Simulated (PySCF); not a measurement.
## Dipole response of Fr (francium, neutral)

[Rn] 7s1, 2S determinant. Computed with PySCF 2.14 in ANO-RCC-VTZP, with scalar relativity by spin-free X2C-1e. Coupled (time-dependent) response in atomic units; α is the mean over directions. The basis has no added diffuse functions, which lowers α and C₆.

```tsv
method	mean α (bohr³)	C₆ (like pair)	S(−4)
PBE0	439.8	8498	144800
```

S(−4) is the Cauchy moment in α(ω) = α(0) + S(−4) ω² + …

Reference α: 317.8 ± 2.4 bohr³ (recommended; Schwerdtfeger and Nagle, table of static dipole polarizabilities (2023 update)).

α(iu) at PBE0:

| u (hartree) | α(iu) (bohr³) |
| --- | --- |
| 0 | 439.8 |
| 0.0500 | 244.8 |
| 0.100 | 112.4 |
| 0.200 | 44.48 |
| 0.300 | 27.52 |
| 0.500 | 16.12 |
| 0.750 | 10.51 |
| 1.00 | 7.548 |
| 1.50 | 4.513 |
| 2.00 | 3.044 |
| 3.00 | 1.691 |
| 5.00 | 0.7586 |

Spin-orbit coupling, which splits the p, d and f shells strongly at this Z, is absent.
